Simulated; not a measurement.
Input: A basis named .json is the Basis Set Exchange file of that set.

Input:
```yaml
crystal:
  periodic: [false, false, false]
  atoms:
    - {symbol: C, position_ang: [-0.62794851, 0.14455976, 0.02211786]}
    - {symbol: N, position_ang: [0.49295516, -0.32648534, -0.03155171]}
    - {symbol: H, position_ang: [-1.02369726, 1.16622664, 0.09804423]}
    - {symbol: H, position_ang: [1.34070217, 0.25181215, -0.00988943]}
basis:
  gaussian:
    orbitals: def2-TZVPPD.json
    fitting: {mean_field: def2-universal-jkfit, correlation: def2-TZVPPD-RIFIT.json}
magnetization: {spin_polarized: true, initial_magnetization: 1}
correlation: {method: mp2, electrons: outside_noble_gas}
```

**Question.** Predict the final energy.

**Answer.** -93.76898 Eh (RI-MP2/def2-TZVPPD). The basis has 108 functions.
